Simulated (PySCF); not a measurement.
Radial density of Po (polonium, neutral)

UHF, [Xe] 4f14 5d10 6s1 6p4 6d1, one real determinant (an excited configuration). Computed with PySCF 2.14 in aug-cc-pVTZ-PP with one added diffuse shell each of d, f type with ECP60MDF (6s5p5d3f, 67 functions), with a scalar-relativistic core potential. This is the valence pseudo-density: the core potential removes the inner electrons and smooths the orbitals near the nucleus.

```tsv
r (bohr)	4πr²ρ (e/bohr)	4πr²(ρα − ρβ)
0.00563	2.279e-05	0.0000
0.00948	5.828e-05	0.0000
0.0159	0.0001280	0.0000
0.0268	0.0002168	0.0000
0.0451	0.0003041	0.0000
0.0758	0.0004130	0.0000
0.128	0.001818	0.0001
0.215	0.02335	0.0007
0.361	0.6671	0.0261
0.607	12.44	0.3371
1.02	20.49	-0.0853
1.72	5.536	1.5314
2.89	1.891	1.0759
4.86	0.3082	0.1928
8.17	0.09934	0.0978
13.7	0.005427	0.0054
```

⟨L²⟩ = 8.04 against 12 for a pure F term, so this real determinant mixes terms. Energies and moments cover only the electrons outside the core potential. Spin-orbit coupling is strong in this species (close to jj coupling), so the high-spin LS determinant is a model state, not a physical level. The outer electron is Rydberg-like, and this basis confines it to a smaller radius and binds it less than a complete one would.

(1) Where is the radial spin density 4πr²(ρα − ρβ) most negative, and why is it negative at all?

Results:

(1) Around r = 1.02 bohr, down to -0.0853 e/bohr: exchange with the open shell polarises the paired shells in an unrestricted calculation.
